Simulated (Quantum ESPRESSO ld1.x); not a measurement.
The run below uses ld1.x (Quantum ESPRESSO 7.5).

```
 &input
    zed=87.0,
    iswitch=1,
    rel=2,
    dft='PW91',
    config='[Hg] 6p3',
    rel_dist='energy',
    verbosity='high',
    lsmall=.true.,
    prefix='ld1',
    max_out_wfc=37,
    file_charge='ld1.rho',
 /
```

Command: `OMP_NUM_THREADS=1 ld1.x < ld1.in > ld1.out`

Output:

```
     Program LD1 v.7.5 starts

     --------------------------- All-electron run ----------------------------

     dirac relativistic calculation

     atomic number is 87.00
     dft =PW91   lsd =0 sic =0 latt =0  beta=0.20 tr2=1.0E-14
     Exchange-correlation= PW91
                           (   1   4   2   2   0   0   0)
     mesh =2135 r(mesh) = 100.09221 a.u. xmin = -8.00 dx = 0.00800
     1 Ry =  13.60569312 eV, c = 137.03599908

     n l j   nl                  e(Ry)          e(Ha)          e(eV)
     Spin orbit split results
     1 0 0.5 1S 1( 2.00)   -7442.427189416   -3721.213594708-101259.3804294
     2 0 0.5 2S 1( 2.00)   -1362.498249840    -681.249124920 -18537.7330679
     2 1 0.5 2P 1( 2.00)   -1311.240997963    -655.620498981 -17840.3426286
     2 1 1.5 2P 1( 4.00)   -1097.288381518    -548.644190759 -14929.3689864
     3 0 0.5 3S 1( 2.00)    -338.226750052    -169.113375026  -4601.8093672
     3 1 0.5 3P 1( 2.00)    -315.032649058    -157.516324529  -4286.2375468
     3 1 1.5 3P 1( 4.00)    -266.482823892    -133.241411946  -3625.6835244
     4 0 0.5 4S 1( 2.00)     -84.034745663     -42.017372831  -1143.3509612
     4 1 0.5 4P 1( 2.00)     -73.784143095     -36.892071547  -1003.8844083
     4 1 1.5 4P 1( 4.00)     -61.499534998     -30.749767499   -836.7438004
     3 2 1.5 3D 1( 4.00)    -229.109392459    -114.554696230  -3117.1920854
     3 2 2.5 3D 1( 6.00)    -218.997635085    -109.498817543  -2979.6146176
     5 0 0.5 5S 1( 2.00)     -19.152439792      -9.576219896   -260.5822184
     5 1 0.5 5P 1( 2.00)     -15.389808942      -7.694904471   -209.3890177
     5 1 1.5 5P 1( 4.00)     -12.750379440      -6.375189720   -173.4777499
     4 2 1.5 4D 1( 4.00)     -44.989925351     -22.494962675   -612.1191180
     4 2 2.5 4D 1( 6.00)     -42.705461930     -21.352730965   -581.0374097
     6 0 0.5 6S 1( 2.00)      -4.801065065      -2.400532532    -65.3218179
     5 2 1.5 5D 1( 4.00)      -7.323991404      -3.661995702    -99.6479795
     5 2 2.5 5D 1( 6.00)      -6.954624185      -3.477312093    -94.6224825
     4 3 2.5 4F 1( 6.00)     -21.122867962     -10.561433981   -287.3912594
     4 3 3.5 4F 1( 8.00)     -20.562522217     -10.281261108   -279.7673671
     6 1 0.5 6P 1( 2.00)      -3.769696013      -1.884848006    -51.2893271
     6 1 1.5 6P 1( 1.00)      -3.332961521      -1.666480760    -45.3472516
     Averaged results
     1 0     1S 1( 2.00)   -7442.427189416   -3721.213594708-101259.3804294
     2 0     2S 1( 2.00)   -1362.498249840    -681.249124920 -18537.7330679
     2 1     2P 1( 6.00)   -1168.605920333    -584.302960166 -15899.6935338
     3 0     3S 1( 2.00)    -338.226750052    -169.113375026  -4601.8093672
     3 1     3P 1( 6.00)    -282.666098948    -141.333049474  -3845.8681986
     4 0     4S 1( 2.00)     -84.034745663     -42.017372831  -1143.3509612
     4 1     4P 1( 6.00)     -65.594404364     -32.797202182   -892.4573364
     3 2     3D 1(10.00)    -223.042338035    -111.521169017  -3034.6456047
     5 0     5S 1( 2.00)     -19.152439792      -9.576219896   -260.5822184
     5 1     5P 1( 6.00)     -13.630189274      -6.815094637   -185.4481725
     4 2     4D 1(10.00)     -43.619247298     -21.809623649   -593.4700930
     6 0     6S 1( 2.00)      -4.801065065      -2.400532532    -65.3218179
     5 2     5D 1(10.00)      -7.102371073      -3.551185536    -96.6326813
     4 3     4F 1(14.00)     -20.802670393     -10.401335197   -283.0347495
     6 1     6P 1( 3.00)      -3.478539685      -1.739269842    -47.3279435

     final scf error:  8.4E-15 reached in  38 iterations

     Etot =  -48654.718045 Ry,  -24327.359022 Ha, -661981.162704 eV

     Ekin =   58060.317387 Ry,   29030.158693 Ha,  789950.860988 eV
     Encl = -124044.059116 Ry,  -62022.029558 Ha,-1687705.402059 eV
     Eh   =   18196.765416 Ry,    9098.382708 Ha,  247579.606078 eV
     Exc  =    -867.741732 Ry,    -433.870866 Ha,  -11806.227711 eV

     normalization and overlap integrals

     s(1S/1S) =  1.000000  <r> =   0.0148  <r2> =    0.0003  r(max) =   0.0090
     LC norm =  0.88789204 + SC norm =  0.11210796 =  1.00000000
     s(1S/2S) = -0.000000
     s(1S/3S) = -0.000000
     s(1S/4S) =  0.000000
     s(1S/5S) =  0.000000
     s(1S/6S) =  0.000000
     s(2S/2S) =  1.000000  <r> =   0.0614  <r2> =    0.0045  r(max) =   0.0526
     LC norm =  0.97387187 + SC norm =  0.02612813 =  1.00000000
     s(2S/3S) =  0.000000
     s(2S/4S) =  0.000000
     s(2S/5S) =  0.000000
     s(2S/6S) =  0.000000
     s(2P/2P) =  1.000000  <r> =   0.0501  <r2> =    0.0032  r(max) =   0.0388
     LC norm =  0.97377382 + SC norm =  0.02622618 =  1.00000000
     s(2P/3P) =  0.000000
     s(2P/4P) =  0.000000
     s(2P/5P) =  0.000000
     s(2P/6P) =  0.000000
     s(2P/2P) =  1.000000  <r> =   0.0597  <r2> =    0.0043  r(max) =   0.0466
     LC norm =  0.97736509 + SC norm =  0.02263491 =  1.00000000
     s(2P/3P) =  0.000000
     s(2P/4P) =  0.000000
     s(2P/5P) =  0.000000
     s(2P/6P) =  0.000000
     s(3S/3S) =  1.000000  <r> =   0.1598  <r2> =    0.0294  r(max) =   0.1487
     LC norm =  0.99111606 + SC norm =  0.00888394 =  1.00000000
     s(3S/4S) =  0.000000
     s(3S/5S) =  0.000000
     s(3S/6S) =  0.000000
     s(3P/3P) =  1.000000  <r> =   0.1506  <r2> =    0.0265  r(max) =   0.1384
     LC norm =  0.99116981 + SC norm =  0.00883019 =  1.00000000
     s(3P/4P) =  0.000000
     s(3P/5P) =  0.000000
     s(3P/6P) =  0.000000
     s(3P/3P) =  1.000000  <r> =   0.1679  <r2> =    0.0328  r(max) =   0.1548
     LC norm =  0.99222034 + SC norm =  0.00777966 =  1.00000000
     s(3P/4P) = -0.000000
     s(3P/5P) = -0.000000
     s(3P/6P) =  0.000000
     s(4S/4S) =  1.000000  <r> =   0.3499  <r2> =    0.1383  r(max) =   0.3309
     LC norm =  0.99685641 + SC norm =  0.00314359 =  1.00000000
     s(4S/5S) =  0.000000
     s(4S/6S) =  0.000000
     s(4P/4P) =  1.000000  <r> =   0.3495  <r2> =    0.1391  r(max) =   0.3283
     LC norm =  0.99695678 + SC norm =  0.00304322 =  1.00000000
     s(4P/5P) =  0.000000
     s(4P/6P) =  0.000000
     s(4P/4P) =  1.000000  <r> =   0.3849  <r2> =    0.1684  r(max) =   0.3614
     LC norm =  0.99736188 + SC norm =  0.00263812 =  1.00000000
     s(4P/5P) =  0.000000
     s(4P/6P) =  0.000000
     s(3D/3D) =  1.000000  <r> =   0.1453  <r2> =    0.0248  r(max) =   0.1198
     LC norm =  0.99232997 + SC norm =  0.00767003 =  1.00000000
     s(3D/4D) =  0.000000
     s(3D/5D) =  0.000000
     s(3D/3D) =  1.000000  <r> =   0.1505  <r2> =    0.0264  r(max) =   0.1237
     LC norm =  0.99260172 + SC norm =  0.00739828 =  1.00000000
     s(3D/4D) = -0.000000
     s(3D/5D) = -0.000000
     s(5S/5S) =  1.000000  <r> =   0.7499  <r2> =    0.6291  r(max) =   0.7019
     LC norm =  0.99906524 + SC norm =  0.00093476 =  1.00000000
     s(5S/6S) =  0.000000
     s(5P/5P) =  1.000000  <r> =   0.7885  <r2> =    0.6988  r(max) =   0.7306
     LC norm =  0.99915561 + SC norm =  0.00084439 =  1.00000000
     s(5P/6P) =  0.000000
     s(5P/5P) =  1.000000  <r> =   0.8706  <r2> =    0.8517  r(max) =   0.8042
     LC norm =  0.99928746 + SC norm =  0.00071254 =  1.00000000
     s(5P/6P) =  0.000000
     s(4D/4D) =  1.000000  <r> =   0.3850  <r2> =    0.1710  r(max) =   0.3500
     LC norm =  0.99756755 + SC norm =  0.00243245 =  1.00000000
     s(4D/5D) =  0.000000
     s(4D/4D) =  1.000000  <r> =   0.3959  <r2> =    0.1806  r(max) =   0.3614
     LC norm =  0.99766875 + SC norm =  0.00233125 =  1.00000000
     s(4D/5D) = -0.000000
     s(6S/6S) =  1.000000  <r> =   1.6852  <r2> =    3.1619  r(max) =   1.5497
     LC norm =  0.99978481 + SC norm =  0.00021519 =  1.00000000
     s(5D/5D) =  1.000000  <r> =   1.0103  <r2> =    1.1628  r(max) =   0.8923
     LC norm =  0.99947117 + SC norm =  0.00052883 =  1.00000000
     s(5D/5D) =  1.000000  <r> =   1.0416  <r2> =    1.2360  r(max) =   0.9214
     LC norm =  0.99949955 + SC norm =  0.00050045 =  1.00000000
     s(4F/4F) =  1.000000  <r> =   0.3943  <r2> =    0.1838  r(max) =   0.3129
     LC norm =  0.99801707 + SC norm =  0.00198293 =  1.00000000
     s(4F/4F) =  1.000000  <r> =   0.4000  <r2> =    0.1890  r(max) =   0.3154
     LC norm =  0.99805830 + SC norm =  0.00194170 =  1.00000000
     s(6P/6P) =  1.000000  <r> =   1.8807  <r2> =    3.9489  r(max) =   1.7059
     LC norm =  0.99982717 + SC norm =  0.00017283 =  1.00000000
     s(6P/6P) =  1.000000  <r> =   2.0723  <r2> =    4.7886  r(max) =   1.8929
     LC norm =  0.99985512 + SC norm =  0.00014488 =  1.00000000

     LC charge = 82.35239721 + SC charge =  0.64760279 = 83.00000000

     ------------------------ End of All-electron run ------------------------
```

Run on one thread of a shared host, so times are rough (Intel(R) Xeon(R) Processor @ 2.60GHz): 0.79 s of CPU time, 0.83 s wall, 38 iterations on 2135 mesh points.
